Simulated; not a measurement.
Polarisability of the astatine ion At+, [Hg] 6p4, at imaginary frequency. Calculated with a radial shooting solver on a logarithmic mesh with Libxc functionals: non-relativistic Kohn-Sham, LDA (Slater exchange, VWN5 correlation), spin-polarised, spherical densities, point nucleus; open shells are filled with parallel spins first (spin-orbit coupling, left out, can overturn this in heavy ions); relativity is left out, which matters for an element this heavy. Response by self-consistent Sternheimer equations with the Hartree and adiabatic LDA kernel.

w (hartree),alpha1(iw) (bohr^3)
0.00266,25.89
0.0143,25.87
0.0360,25.74
0.0697,25.33
0.118,24.36
0.186,22.45
0.280,19.33
0.413,15.20
0.605,10.81
0.892,7.025
1.35,4.253
2.12,2.399
3.59,1.181
6.94,0.4416
17.5,0.1046

Static values: alpha1 = 25.89 bohr^3 (3.837 angstrom^3; uncoupled 44.53). C6 = 264.3, triple-dipole C9 = 4861 atomic units. One-pole (London) frequency 4 C6 / (3 alpha1^2) = 0.526 hartree, against 0.515 for minus the highest occupied eigenvalue. The dipole shielding factor is 0.988, as the force sum rule N/Z = 0.988 demands.

Time and hardware: the calculation behind this took 5.2 s (wall time) on one thread (processor not recorded).
